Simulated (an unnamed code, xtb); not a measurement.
One start relaxed at several levels (xtb for GFN2-xTB, else the unnamed code in def2-TZVP; correlated levels with the program's default frozen cores; the unnamed code runs unrestricted): [disulfane]+ (intended: bonds S1–S2, S1–H3, S2–H4), reference geometry (rough parent molecule geometry).

```xyz
4

S     -0.2234    -0.2680     1.0611
S     -0.6293     0.4280    -0.8176
H      0.4182    -1.3951     0.7140
H      0.4345     1.2352    -0.9576
```
Charge +1, spin multiplicity 2.

CCSD(T) started from a stationary point reached with frozen-core MP2/def2-TZVP. Bonds are judged by distance (1.2 times the sum of covalent radii, 1.32 for bridging hydrogen, 1.5 where pieces are held stiffly; atoms across a flat four-ring of two O, N, S or halogen bridges, and doubly bridged s-block atoms, are not joined).

The multiplicity alone is fixed; the levels may sit in different spatial states.

| level | first stationary point | lowering from it (kcal/mol) | final structure | point group | S–S bonds (Å) | S–H bonds (Å) | lowest mode (cm⁻¹) | rough cost (core-s, shared machine) |
|---|---|---|---|---|---|---|---|---|
| GFN2-xTB | minimum | 0.0 | same bonds | C2h | 2.010 | 1.352 | 444 | - |
| CAM-B3LYP | minimum | 0.0 | same bonds | C2h | 1.985 | 1.352 | 516 | 40 |
| MP2 | minimum | 0.0 | same bonds | C2h | 1.994 | 1.351 | 531 | 60 |
| CCSD(T) | minimum | 0.0 | same bonds | C2h | 2.005 | 1.355 | 521 | 300 (from a pre-relaxed start) |

GFN2-xTB: This xTB method has no spin polarisation; the multiplicity only sets the occupations.
CAM-B3LYP: At the end point <S²> = 0.76.
MP2, CCSD(T): At the end point <S²> of the reference = 0.78.
